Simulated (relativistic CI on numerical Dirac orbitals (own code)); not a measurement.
Lv13+: sensitivity of the levels to the model

Base calculation: Dirac-Coulomb-Breit CI, orbitals from a KLI potential per configuration, a model potential for QED, unscaled Slater integrals.

CI space (outside the closed core [Xe] 4f14 5d10): 5f14.6s2.6p6.6d3, 5f14.6s2.6p6.6d2.7s, 5f14.6s2.6p6.6d2.6f, 5f14.6s2.6p5.6d4, 5f14.6s2.6p6.6d2.7p, 5f14.6s2.6p6.6d.7s.7p, 5f14.6s2.6p6.6d.6f.7s, 5f14.6s2.6p6.6d2.6g, 5f14.6s2.6p6.6d2.5g, 5f14.6s2.6p6.6d2.7d, 5f14.6s2.6p5.6d3.6f, 5f14.6s2.6p6.6d2.8s, 5f14.6s2.6p6.6d.5g.7p, 5f14.6s.6p6.6d4, 5f14.6s2.6p6.6d.5g.6f, 5f14.6s2.6p5.6d3.7s, 5f14.6s2.6p6.6d2.8p, 5f13.6s2.6p6.6d3.5g, 5f13.6s2.6p6.6d4, 5f14.6s2.6p6.6d2.7f, 5f14.6s2.6p6.6d.6g.7p, 5f14.6s2.6p6.6d2.9s, 5f14.6s2.6p6.6d.6f.6g, 5f14.6s2.6p6.6d.7s2, 5f14.6s2.6p6.6f.7s2, 5f14.6s2.6p6.7s2.7p, 5f14.6s2.6p6.6g.7s2, 5f14.6s2.6p6.5g.7s2, 5f14.6s2.6p6.6d.6f2, 5f14.6s2.6p6.6f2.7s, 5f14.6s2.6p6.6f3, 5f14.6s2.6p6.6f2.7p, 5f14.6s2.6p6.6f2.6g, 5f14.6s2.6p6.5g.6f2, 5f14.6s2.6p6.6d.5g2, 5f14.6s2.6p6.5g2.7s, 5f14.6s2.6p6.5g2.6f, 5f14.6s2.6p6.5g2.7p, 5f14.6s2.6p6.5g2.6g, 5f14.6s2.6p6.5g3, 5f14.6s2.6p6.6d.5g.7s, 5f14.6s2.6p6.5g.6f.7s, 5f14.6s2.6p6.5g.7s.7p, 5f14.6s2.6p6.5g.6g.7s, 5f14.6s2.6p6.6d.7p2, 5f14.6s2.6p6.7s.7p2, 5f14.6s2.6p6.6f.7p2, 5f14.6s2.6p6.7p3, 5f14.6s2.6p6.6g.7p2, 5f14.6s2.6p6.5g.7p2, 5f14.6s2.6p6.6d.6f.7p, 5f14.6s2.6p6.6f.7s.7p, 5f14.6s2.6p6.6f.6g.7p, 5f14.6s2.6p6.5g.6f.7p, 5f14.6s2.6p6.6d.6g.7s, 5f14.6s2.6p6.6f.6g.7s, 5f14.6s2.6p6.6g.7s.7p, 5f14.6s2.6p6.6g2.7s, 5f14.6p6.6d5, 5f14.6p5.6d6, 5f14.6s.6p6.6d2.7s2, 5f14.6s.6p6.6d.6f.7s2, 5f14.6s.6p6.6d.7s2.7p, 5f14.6s.6p6.6d.6g.7s2, 5f14.6s.6p6.6d.5g.7s2. Double excitations out of closed p, d and f shells are left out; levels of such configurations are missing from the list, as are those of other unlisted configurations, and high levels can miss mixing partners. These lack a partner that the ground configuration has and come out too high: 5f14.6s2.6p6.6d2.7d, 5f14.6s2.6p5.6d3.6f, 5f14.6s2.6p6.6d2.8s, 5f14.6s2.6p5.6d3.7s, 5f14.6s2.6p6.6d2.8p.

Variants: (1) configuration mixing switched off; (2) one mean potential for all configurations. Shifts of the energy above 5f14.6s2.6p6.6d3 4F_3/2, in cm⁻¹, for the lowest level and the first level of each name with at least 55 % of one term (blank where a level changes its place among those of its configuration and J or its character, or is not in the variant):

| Level | Base | Δ(1) | Δ(2) |
| --- | --- | --- | --- |
| 5f14.6s2.6p6.6d3 4F_3/2 | 0 | 0 | 0 |
| 5f14.6s2.6p6.6d3 4F_5/2 | 49718 | -801 | -126 |
| 5f14.6s2.6p6.6d3 4P_1/2 | 62988 | +794 | -115 |
| 5f14.6s2.6p6.6d3 4F_7/2 | 110790 | -301 | -236 |
| 5f14.6s2.6p6.6d3 2P_1/2 | 123790 | +1661 | -239 |
| 5f14.6s2.6p6.6d3 2H_11/2 | 127726 | +1347 | -203 |
| 5f14.6s2.6p6.6d3 2F_7/2 | 137911 | +2253 | -200 |
| 5f14.6s2.6p6.6d3 2D_3/2 | 160409 | +1423 | -238 |
| 5f14.6s2.6p6.6d2.7s 4F_3/2 | 251556 | -9876 | -884 |
| 5f14.6s2.6p6.6d2.7s 4P_1/2 | 281146 | -8208 | -811 |
| 5f14.6s2.6p6.6d2.7s 4F_7/2 | 309401 | -9652 | -828 |
| 5f14.6s2.6p6.6d2.7s 4P_3/2 | 322155 | -9409 | -828 |
| 5f14.6s2.6p6.6d2.7s 2G_9/2 | 326522 | -8784 | -791 |
| 5f14.6s2.6p6.6d2.7s 2G_7/2 | 334952 | -8154 | -734 |

At this charge energies of transitions that change n are usually good to better than 1 %, and those within a shell (Δn = 0) to a few per cent. Terms inside the open d or f shell come out 10 to 20 % too wide with unscaled integrals. Levels and lines within the n = 5 or 6 shells can be off by up to 10 % or somewhat more, and those that change n by about 2 %, since core polarisation is missing.

Ionisation energy from the two ground configurations alone: base 222.494 eV.

LS names give the leading component of a level, which can be under half, so a name can repeat, a term be missing and a line seem to break the LS rules.

Time and hardware: 3 timed runs behind this took 15 to 21 s of wall time each, on one thread of Intel Xeon Platinum 8488C (Sapphire Rapids). The hosts were shared, so the times are rough.
